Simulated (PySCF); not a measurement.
Theoretical values (PySCF 2.14): structure optimised with GFN2-xTB, shieldings: GIAO PBE0/pcSseg-1. Non-relativistic, averaged over atoms made equivalent by symmetry, fast rotation or ring inversion, one computed conformer, gas phase.

Shifts are taken against calculated references (same method and geometry level): ¹H (σ = 31.72 ppm) and ¹³C (σ = 186.93 ppm) vs TMS. Shifts are as computed. Against solution values, carbons near 30 ppm lie about +3 ppm off and those near 130 ppm about +5 ppm; carbons on Cl a further +6 ppm. Of 1211 compounds with measured shifts, 218 miss one by over three times the rms of a fit or turn the order of signals round; such compounds aren't used in these exercises. Carbons bonded to Cl come out too deshielded. OH and NH positions are gas-phase values without hydrogen bonding to other molecules.

Q: Order these molecules by the shift of their most shielded carbon-bound hydrogen, lowest δ first.
A. C1=C\CC/C=C\CC/1
B. CN(C)C#P
C. Oc1cccc(Cl)n1
D. CN1C=C(F)CC1

A: A (2.10 ppm, hydrogen on an allylic sp3 CH2), D (2.41 ppm, hydrogen on a methyl carbon bonded to N), B (2.94 ppm, hydrogen on a methyl carbon bonded to N), C (6.70 ppm, hydrogen on an aromatic CH).

Q: Order these molecules by the shift of their most deshielded carbon-bound hydrogen, lowest δ first.
A. Oc1cccc(Cl)n1
B. C#C/C=C/CO[SiH](F)F
C. CN1C=C(F)CC1
D. CN(C)C#P

A: D (2.94 ppm, hydrogen on a methyl carbon bonded to N), C (5.53 ppm, hydrogen on an alkene carbon bearing nitrogen), B (6.77 ppm, hydrogen on an alkene CH), A (7.84 ppm, hydrogen on an aromatic CH).

Q: How many ¹³C and ¹H signals does each give (equivalence by symmetry and fast rotation, but not about amide C–N or C=N bonds)? `Oc1cccc(Cl)n1`, `CN(C)C#P`, `C#C/C=C/CO[SiH](F)F`, `CN1C=C(F)CC1`, `C1=C\CC/C=C\CC/1`

A: Oc1cccc(Cl)n1: 5 C, 4 H; CN(C)C#P: 2 C, 1 H; C#C/C=C/CO[SiH](F)F: 5 C, 5 H; CN1C=C(F)CC1: 5 C, 4 H; C1=C\CC/C=C\CC/1: 2 C, 2 H.

Time and hardware: 5 timed runs behind this (PBE0/pcSseg-1 NMR shielding; inputs of 11 to 20 atoms) took 14 to 53 s of wall time each (median 30 s), on one thread of AMD EPYC or AMD EPYC 9R45 (where recorded). Some hosts were shared with other jobs, which can slow a run.
